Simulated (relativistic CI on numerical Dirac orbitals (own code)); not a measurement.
# Sensitivity of the levels of Og66+ to α and to the nuclear radius

Computed by Dirac-Coulomb-Breit CI, orbitals from a KLI potential per configuration, derivatives by finite differences, unscaled Slater integrals, QED left out (own radial code, finite nucleus).

CI space (outside the closed core [Kr] 4d10): 4f6, 4f5.5s, 4f4.5s2. Levels of other configurations are missing.

With x = (α/α₀)² − 1 an excitation energy changes as ω = ω₀ + qx; K = 2q/ω₀ is the relative enhancement. Terms are leading LS components, so labels can repeat. The field-shift factor is F = δν/δ⟨r²⟩ for the transition from the lowest level.

Lowest level 4f6 3P_0.

```tsv
Level	ω₀ (cm⁻¹)	q (cm⁻¹)	K	F (GHz/fm²)
4f6 5D_1	404888	418600	2.07	251
4f6 3K_6	490797	403100	1.64	256
4f6 5D_2	504467	425700	1.69	267
4f6 3F_3	538137	422500	1.57	269
4f6 3G_4	565660	423300	1.5	273
4f6 3H_5	568427	419800	1.48	272
4f6 7F_0	842607	836300	1.98	505
4f6 5D_2	847892	822100	1.94	499
4f6 5G_6	887687	824500	1.86	507
4f6 7F_3	901338	837700	1.86	513
4f6 3K_7	918295	816000	1.78	507
4f6 7F_1	929480	842100	1.81	518
4f6 7F_4	929721	837500	1.8	517
```

At this charge energies of transitions that change n are usually good to better than 1 %, and those within a shell (Δn = 0) to a few per cent.
